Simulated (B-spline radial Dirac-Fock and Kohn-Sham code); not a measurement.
**Radiative decay of the 3d5/2 hole in Lr⁷⁺**

System: lawrencium as Lr⁷⁺, [Rn] 5f10.

Input file task.json (cfg lists n, l and occupation; rrms is the nuclear radius in fm):

```json
{"items": [{
  "Z": 103,
  "q": 7,
  "cfg": [[1, 0, 2], [2, 0, 2], [2, 1, 6], [3, 0, 2], [3, 1, 6], [3, 2, 10], [4, 0, 2], [4, 1, 6], [4, 2, 10], [4, 3, 14], [5, 0, 2], [5, 1, 6], [5, 2, 10], [5, 3, 10], [6, 0, 2], [6, 1, 6]],
  "A": 266,
  "rrms": 5.9465,
  "do": ["binding", "quiet", "decay"],
  "holes": ["K", "L1", "L2", "L3", "M1", "M2", "M3", "M4", "M5", "N1", "N2", "N3", "N4", "N5", "N6", "N7"]
}]}
```

Launch: `python xray_run.py task.json out`

The computed values come from a B-spline atomic structure program: independent-particle radiative and Coulomb Auger rates from relativistic LDA hole-state orbitals, with Dirac-Fock energies.

```
 line  multipole  energy (eV)  width (meV)  share (%)
  Mζ1         E1       3354.2         8.61       2.47
  Mα2         E1       4200.5         14.9       4.26
  Mα1         E1       4221.9          292       83.6
M5-O3         E1       4571.6         2.19      0.628
M5-O6         E1       4878.3         1.49      0.428
M5-P3         E1       4881.1        0.454      0.130
M5-O7         E1       4881.5         29.4       8.43
```

The listed lines hold 100.0 % of the radiative rate. The radiative width is 0.349 eV in the length form and 0.350 eV in the velocity form; the two differ because the transition energies are not eigenvalue differences of the potential that gave the orbitals.
